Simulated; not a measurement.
Consider the formal exchange of groups at the Si–Sn bond: `[CH3][SnH2][SiH3]` + `C=NC(N)(F)F` → `NC(F)(F)[SiH3]` + `C=[N][SnH2][CH3]`.

Program: an electronic-structure code. Geometries: PBE0-D4/def2-TZVP. ΔE: electronic, gas phase. CCSD(T)/CBS adds triple-zeta CCSD(T) − MP2 to the extrapolated MP2 energy (def2 sets, frozen cores). def2 core potentials past Kr. For Sn outer-core shells are correlated without core-valence functions, which leaves a few kJ/mol of doubt a bond. Each species was taken in one conformer, which may not be the lowest.

`[CH3][SnH2][SiH3]`:

Cartesian coordinates in Å:
```
C -1.939 0.118 0.026
Sn 0.042 0.825 0.449
Si 1.804 -0.826 -0.413
H -2.674 0.830 0.403
H -2.072 0.005 -1.049
H -2.100 -0.847 0.508
H 0.257 2.356 -0.289
H 0.210 1.037 2.140
H 1.664 -1.007 -1.884
H 3.180 -0.340 -0.127
H 1.627 -2.152 0.238
```

`C=NC(N)(F)F`:

Cartesian coordinates in Å:
```
C -0.321 -1.370 1.095
N 0.250 -0.909 0.073
C 0.284 0.505 -0.113
N -0.270 0.825 -1.355
F -0.363 1.225 0.846
F 1.597 0.882 0.024
H -0.805 -0.747 1.850
H -0.335 -2.450 1.234
H 0.113 0.235 -2.079
H -0.151 1.804 -1.575
```

`NC(F)(F)[SiH3]`:

Z-matrix (Å, degrees):
```
C
F 1 1.367
F 1 1.367 2 107.4
N 1 1.420 2 107.0 3 114.6
Si 1 1.930 2 108.4 3 -116.9
H 4 1.012 1 111.2 2 61.1
H 4 1.011 1 111.3 2 -176.3
H 5 1.485 1 107.2 2 -63.1
H 5 1.482 1 111.3 2 58.1
H 5 1.485 1 107.2 2 179.3
```

`C=[N][SnH2][CH3]`:

```xyz
11

C     1.055   -1.808   -1.127
N     0.123   -1.493   -0.344
Sn   -0.643    0.418   -0.400
C    -0.399    1.219    1.560
H     1.517   -1.145   -1.879
H     1.475   -2.824   -1.093
H     0.233    1.298   -1.591
H    -2.290    0.275   -0.830
H    -0.879    0.557    2.280
H     0.662    1.294    1.797
H    -0.852    2.208    1.626
```

| species | CCSD(T)/CBS(def2) energy (Eh) |
| --- | --- |
| `[CH3][SnH2][SiH3]` | -545.95552 |
| `C=NC(N)(F)F` | -387.47910 |
| `NC(F)(F)[SiH3]` | -584.40769 |
| `C=[N][SnH2][CH3]` | -349.00461 |

Question: Work out ΔE.

Answer: ΔE = (-584.40769) + (-349.00461) − (-545.95552) − (-387.47910) = 0.02232 Eh = +14.0 kcal/mol.

Largest T1 diagnostic among the species: 0.013.

In def2-TZVPP, CCSD(T) changes the Hartree–Fock value by −1.1 kcal/mol (the triples alone add −0.4 kcal/mol) and MP2 changes it by −1.9 kcal/mol. From PBE to PBE0 (25 % exact exchange), in def2-TZVPP and without D4, ΔE moves by +2.1 kcal/mol.

Wall times of runs on species here (10 to 11 atoms): PBE0-D4/def2-TZVPP single point (4 runs), 2 to 2.7 s each; PBE0-D4/def2-TZVP relaxation (4 runs), 16 to 34 s each; PBE0-D4/def2-TZVP vibrational analysis (2 runs), 1.9 to 2 min each; CCSD(T)/def2-TZVPP single point (4 runs), 1.8 to 3.1 min each. They ran on 4 threads of Arm Neoverse V1 or Arm Neoverse V2 (where recorded). Some hosts were shared, and the program was a development build.
